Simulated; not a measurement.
## Nudged elastic band run: Sn4PdSe8

Input:

```yaml
crystal:
  lattice:
    - [7.74, 0.0, 0.0]
    - [-3.87, 6.703037, 0.0]
    - [0.0, 0.0, 14.9]
  atoms:
    - { symbol: Sn, position: [-0.00197135, -0.00179306, 0.16254522] }
    - { symbol: Se, position: [0.32285985, 0.17598886, 0.27714323] }
    - { symbol: Se, position: [0.16560075, 0.33324569, 0.05612317] }
    - { symbol: Sn, position: [-0.00211302, 0.50098022, 0.16233709] }
    - { symbol: Se, position: [0.32236006, 0.64716107, 0.27724228] }
    - { symbol: Se, position: [0.16195006, 0.83164752, 0.05616682] }
    - { symbol: Sn, position: [0.49892888, -8.764e-05, 0.16141983] }
    - { symbol: Se, position: [0.85185792, 0.17661351, 0.27728266] }
    - { symbol: Se, position: [0.66721019, 0.33692568, 0.05618016] }
    - { symbol: Sn, position: [0.50058343, 0.50078078, 0.162565] }
    - { symbol: Se, position: [0.83223265, 0.66659991, 0.271646] }
    - { symbol: Se, position: [0.66745673, 0.83136126, 0.05625336] }
    - { symbol: Pd, position: [0.16567796, 0.33324362, 0.36403477] }
basis:
  ecutwfc: 420.0
kpoints:
  mp_grid: { grid: [2, 2, 1] }
hamiltonian:
  xc: pbe
scf:
  occupations: { method: gaussian, width: 0.02 }
  lower_state_search: "off"
neb:
  images: 5
  f_tol: 0.03
  initial_path: idpp
  max_iterations: 80
  final_atoms:
    - { symbol: Sn, position: [0.0, 0.0, 0.12112214] }
    - { symbol: Se, position: [0.36184355, 0.18092177, 0.29080433] }
    - { symbol: Se, position: [0.18069094, 0.36138187, 0.05644306] }
    - { symbol: Sn, position: [-0.00300061, 0.49849969, 0.17623961] }
    - { symbol: Se, position: [0.33333332, 0.66666665, 0.28092895] }
    - { symbol: Se, position: [0.18069092, 0.81930904, 0.05644306] }
    - { symbol: Sn, position: [0.50150031, 0.00300059, 0.17623961] }
    - { symbol: Se, position: [0.81907825, 0.18092177, 0.29080433] }
    - { symbol: Se, position: [0.66666668, 0.33333332, 0.06638032] }
    - { symbol: Sn, position: [0.5015003, 0.49849969, 0.17623961] }
    - { symbol: Se, position: [0.81907823, 0.63815644, 0.29080433] }
    - { symbol: Se, position: [0.63861811, 0.81930904, 0.05644306] }
    - { symbol: Pd, position: [0.0, 0.0, 0.29198006] }
  order_check: true
```

Launched with:

```bash
$ dft run input.yaml --threads 4 --pin off --max-ram 10240MiB --backend cpu --events-out ev --progress --plain --runs-dir out
```

Output, in part (warnings, iteration lines):

```
NEB end point (image 0): max|allowed force component| = 7.509e-3 eV/Å (the criterion of neb.relax_end_points is 1.000e-2)
NEB end point (image 6): max|allowed force component| = 1.964e-2 eV/Å (the criterion of neb.relax_end_points is 1.000e-2)
NEB iter   1: max|band force component| = 1.291e0 eV/Å  barrier→ = 0.8066 eV  barrier← = 1.4050 eV  Δτ_max = 0.2000 Å  (88 SCF iters)
NEB iter   2: max|band force component| = 9.066e-1 eV/Å  barrier→ = 0.5953 eV  barrier← = 1.1938 eV  Δτ_max = 0.1066 Å  (57 SCF iters)
NEB iter   3: max|band force component| = 3.321e-1 eV/Å  barrier→ = 0.3641 eV  barrier← = 0.9626 eV  CI = image 2  Δτ_max = 0.2000 Å  (52 SCF iters)
NEB iter   4: max|band force component| = 5.627e-1 eV/Å  barrier→ = 0.3315 eV  barrier← = 0.9300 eV  CI = image 2  Δτ_max = 0.1027 Å  (50 SCF iters)
NEB iter   5: max|band force component| = 3.116e-1 eV/Å  barrier→ = 0.3063 eV  barrier← = 0.9048 eV  CI = image 2  Δτ_max = 0.1018 Å  (47 SCF iters)
NEB iter   6: max|band force component| = 1.801e-1 eV/Å  barrier→ = 0.2785 eV  barrier← = 0.8770 eV  CI = image 2  Δτ_max = 0.1030 Å  (46 SCF iters)
NEB iter   7: max|band force component| = 1.059e-1 eV/Å  barrier→ = 0.2571 eV  barrier← = 0.8555 eV  CI = image 2  Δτ_max = 0.0842 Å  (41 SCF iters)
NEB iter   8: max|band force component| = 1.441e-1 eV/Å  barrier→ = 0.2415 eV  barrier← = 0.8399 eV  CI = image 2  Δτ_max = 0.0416 Å  (51 SCF iters)
NEB iter   9: max|band force component| = 1.787e-1 eV/Å  barrier→ = 0.2319 eV  barrier← = 0.8304 eV  CI = image 2  Δτ_max = 0.0419 Å  (47 SCF iters)
NEB iter  10: max|band force component| = 1.908e-1 eV/Å  barrier→ = 0.2163 eV  barrier← = 0.8148 eV  CI = image 2  Δτ_max = 0.0848 Å  (51 SCF iters)
NEB iter  11: max|band force component| = 2.439e-1 eV/Å  barrier→ = 0.1852 eV  barrier← = 0.7837 eV  CI = image 2  Δτ_max = 0.0840 Å  (52 SCF iters)
NEB iter  12: max|band force component| = 3.884e-1 eV/Å  barrier→ = 0.1757 eV  barrier← = 0.7741 eV  CI = image 2  Δτ_max = 0.0415 Å  (49 SCF iters)
NEB iter  13: max|band force component| = 1.786e-1 eV/Å  barrier→ = 0.1782 eV  barrier← = 0.7767 eV  CI = image 2  Δτ_max = 0.0824 Å  (46 SCF iters)
NEB iter  14: max|band force component| = 9.819e-2 eV/Å  barrier→ = 0.1840 eV  barrier← = 0.7825 eV  CI = image 2  Δτ_max = 0.0829 Å  (55 SCF iters)
NEB iter  15: max|band force component| = 8.005e-2 eV/Å  barrier→ = 0.1876 eV  barrier← = 0.7860 eV  CI = image 2  Δτ_max = 0.0652 Å  (60 SCF iters)
NEB iter  16: max|band force component| = 7.092e-2 eV/Å  barrier→ = 0.1875 eV  barrier← = 0.7860 eV  CI = image 2  Δτ_max = 0.0271 Å  (57 SCF iters)
NEB iter  17: max|band force component| = 6.217e-2 eV/Å  barrier→ = 0.1854 eV  barrier← = 0.7839 eV  CI = image 2  Δτ_max = 0.0358 Å  (51 SCF iters)
NEB iter  18: max|band force component| = 6.489e-2 eV/Å  barrier→ = 0.1835 eV  barrier← = 0.7819 eV  CI = image 2  Δτ_max = 0.0199 Å  (52 SCF iters)
NEB iter  19: max|band force component| = 4.722e-2 eV/Å  barrier→ = 0.1821 eV  barrier← = 0.7806 eV  CI = image 2  Δτ_max = 0.0481 Å  (44 SCF iters)
NEB iter  20: max|band force component| = 3.029e-2 eV/Å  barrier→ = 0.1819 eV  barrier← = 0.7804 eV  CI = image 2  Δτ_max = 0.0225 Å  (47 SCF iters)
NEB iter  21: max|band force component| = 2.008e-2 eV/Å  barrier→ = 0.1819 eV  barrier← = 0.7803 eV  CI = image 2  Δτ_max = 0.0000 Å  (363 SCF iters)
```

The forces met the threshold. By the program's own check the climbing image is a first-order saddle point (lowest curvatures found: -0.36 and 0.55 eV/Å²). Limits of this set-up: coarse k mesh, slab without dipole correction.

Final band (atoms are numbered from 1 in the order of the input):

| image | path coordinate (Å) | energy (eV) | Sn1–Se2 (Å) | Sn1–Se8 (Å) | Sn1–Se11 (Å) |
| --- | --- | --- | --- | --- | --- |
| 0 | 0.00 | 0.000 | 2.77 | 2.77 | 2.75 |
| 1 | 0.55 | 0.142 | 2.89 | 3.24 | 2.71 |
| 2 | 1.10 | 0.182 | 2.88 | 3.62 | 2.66 |
| 3 | 1.73 | 0.047 | 2.99 | 3.72 | 2.68 |
| 4 | 2.36 | -0.178 | 3.23 | 3.79 | 2.73 |
| 5 | 2.99 | -0.488 | 3.43 | 3.73 | 3.02 |
| 6 | 3.62 | -0.598 | 3.50 | 3.50 | 3.50 |

Time of the run: 10 min on 4 threads of AMD EPYC 9R14 (Zen 4) (shared host), peak memory 4.3 GiB.
